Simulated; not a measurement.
A set of 12 reactions (ligand exchange), with CCSD(T)/CBS values in kJ/mol:

| reaction | ΔE |
| --- | --- |
| `CO[SiH](F)O[SiH2]Cl` + `[OH][GeH3]` → `Cl[SiH2][O][GeH3]` + `CO[SiH](O)F` | -4.8 |
| `BC([SiH3])[SiH2]Cl` + `N[SiH]1CN1` → `BN[SiH]1CN1` + `[SiH3]C[SiH2]Cl` | -106.8 |
| `CC(F)(F)[SiH2]F` + `N[SiH2]S` → `N[SiH2]S[SiH2]F` + `CC(F)F` | -110.0 |
| `CB[SiH2]BC` + `NCF` → `CBNCF` + `CB[SiH3]` | -148.0 |
| `[F][Al]([Cl])[Cl]` + HBr → `[Cl][Al]([Cl])[Br]` + H–F | 17.7 |
| `[AlH2][AlH][SeH]` + `[SiH3][SeH]` → `[AlH2][Se][SiH3]` + `[AlH2][SeH]` | -128.9 |
| `[CH3][In]([NH2])[O][SiH3]` + `NC[SiH2]S` → `NC[SiH2]S[SiH3]` + `[CH3][In]([NH2])[OH]` | 49.4 |
| `[OH][Al]([F])[TeH]` + CH₃OH → `C[O][Al]([OH])[F]` + H₂Te | -12.6 |
| `C=C=C([SiH3])BF` + CH₃NH₂ → `CNBF` + `C=C=C[SiH3]` | -99.7 |
| `O=C(S)N[SiH3]` + `N[SiH2]S` → `N[SiH2]S[SiH3]` + `NC(=O)S` | -9.5 |
| `C[CH2][GeH]([F])[Cl]` + NH₃ → `[NH2][GeH]([F])[Cl]` + `CC` | -20.9 |
| `[AlH2][AlH][SeH]` + `N[SiH2]F` → `F[SiH2][NH][AlH2]` + `[AlH2][SeH]` | -99.9 |

Gas-phase electronic energies from the program, PBE0-D4/def2-TZVP geometries. CBS: MP2 limit from def2 TZ/QZ plus the TZ coupled-cluster correction, frozen cores. This one scheme is used for every species. Functionals use def2-TZVPP. B3LYP here is the variant with VWN-RPA as its local correlation; programs differ in this. def2 core potentials past Kr. For Br, Ge, In, Se, Te outer-core shells are correlated without core-valence functions, which leaves a few kJ/mol of doubt a bond. Scalar relativity is left out up to krypton. One conformer a species, not always the lowest.

**Question.** Give the mean, mean absolute and largest difference (level minus CCSD(T)/CBS, kJ/mol) for: PBE-D4, r2SCAN-D4, PBE0-D4, ωB97M-V, B2PLYP, r2SCAN, B3LYP, HF/def2-TZVPP, MP2/def2-TZVPP, SCS-MP2/def2-TZVPP, CCSD/def2-TZVPP, HF/def2-QZVPP, HF/CBS(def2), CCSD/CBS(def2). (An estimate is asked.)

**Answer.** The calculation gave: 
```tsv
level	mean	mean absolute	largest
PBE-D4	2.0	7.4	-20.5
r2SCAN-D4	-0.8	2.8	-6.6
PBE0-D4	0.7	6.0	15.3
ωB97M-V	-2.4	3.7	-9.4
B2PLYP	-1.6	4.8	9.9
r2SCAN	-0.9	3.0	-6.5
B3LYP	-0.2	6.5	13.9
HF/def2-TZVPP	-2.0	9.2	28.0
MP2/def2-TZVPP	-3.5	3.8	-11.1
SCS-MP2/def2-TZVPP	-2.4	5.2	-9.8
CCSD/def2-TZVPP	0.0	4.3	-9.5
HF/def2-QZVPP	-1.6	9.8	30.1
HF/CBS(def2)	-1.6	9.9	30.3
CCSD/CBS(def2)	0.2	1.5	4.7
```

The largest T1 diagnostic in the set is 0.015, for `NC(=O)S` (customary mark 0.02).

CCSD(T)/CBS is a level of theory with its own doubt, and the functionals carry their triple-zeta basis error, so these figures describe this set and don't rank the functionals.

Wall-clock times of runs on species here (2 to 15 atoms): PBE-D4/def2-TZVPP single point (45 runs), 0.2 to 5 s each on 2 to 4 threads, plus one NVIDIA H100 GPU for 3 of the runs; B97M-V/def2-TZVPP single point (32 runs), 0.45 to 16 s each on 2 to 4 threads, plus one NVIDIA H100 GPU for one of the runs; MP2/def2-QZVPP single point (35 runs), 3.4 to 42 s each on 2 to 4 threads, plus one NVIDIA H100 GPU for 5 of the runs; PBE0-D4/def2-TZVP vibrational analysis (32 runs), 1.2 s to 7.6 min each on 2 to 4 threads, plus one NVIDIA H100 GPU for one of the runs. They ran on various AMD EPYC, Arm Neoverse and Intel Xeon processors (where recorded). Some hosts and some GPUs were shared, so the times are rough. The program was a development build.
